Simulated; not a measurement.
Reactions of C₂H₅BOSe, SMILES `CBOC=[Se]`.

Isolated molecules relaxed with PBE0-D4/def2-TZVP; ΔE leaves out vibrations. CCSD(T)/CBS is the MP2 limit (def2-TZVPP, def2-QZVPP) plus CCSD(T) − MP2 in def2-TZVPP, frozen cores. This one scheme is used for every species, atoms too. DFT in def2-TZVPP. Open shells (•) are unrestricted, without spin–orbit coupling. Spin–orbit coupling would lower the free atoms: a little for B, C, O; clearly for Se. Bonds to Se are less sure, by a few kJ/mol each and by 10 to 20 or more in all where they break to atoms, as the def2 sets lack core-valence functions. Scalar relativity is left out up to krypton. Each species was taken in one conformer, which may not be the lowest.

```json
{"reaction": "`CBOC=[Se]` → `C[Se]B1CO1`", "B2PLYP (kJ/mol)": "2", "CCSD/CBS(def2) (kJ/mol)": "-5", "PBE-D4 (kJ/mol)": "-11"}
{"reaction": "`CBOC=[Se]` + HCl → `CBCl` + `OC=[Se]`", "B2PLYP (kJ/mol)": "21", "CCSD/CBS(def2) (kJ/mol)": "25", "PBE-D4 (kJ/mol)": "15"}
{"reaction": "`CBOC=[Se]` + `[SiH3]N[SiH3]` → `CBN([SiH3])[SiH3]` + `OC=[Se]`", "B2PLYP (kJ/mol)": "11", "CCSD/CBS(def2) (kJ/mol)": "10", "PBE-D4 (kJ/mol)": "0"}
{"reaction": "`CBOC=[Se]` → B• + 2 C• + 5 H• + O• + Se•", "B2PLYP (kJ/mol)": "3838", "CCSD/CBS(def2) (kJ/mol)": "3792", "PBE-D4 (kJ/mol)": "3985"}
```

(1) Give the CCSD(T)/CBS values in the same order. (An estimate is asked.)

Largest T1 diagnostic: 0.017, for `CBOC=[Se]`.

Results:

(1) The calculation gave: -2, 26, 8, 3865 kJ/mol.

Wall times of runs on species here (2 to 15 atoms): PBE-D4/def2-TZVPP single point (7 runs), 0.25 to 7 s each on 2 to 4 threads, plus one NVIDIA H100 GPU for one of the runs; PBE0-D4/def2-TZVP vibrational analysis (5 runs), 1.5 s to 3.5 min each on 2 threads, plus one NVIDIA H100 GPU for one of the runs. They ran on various AMD EPYC, Arm Neoverse and Intel Xeon processors (where recorded). Some hosts and some GPUs were shared, and the program was a development build.
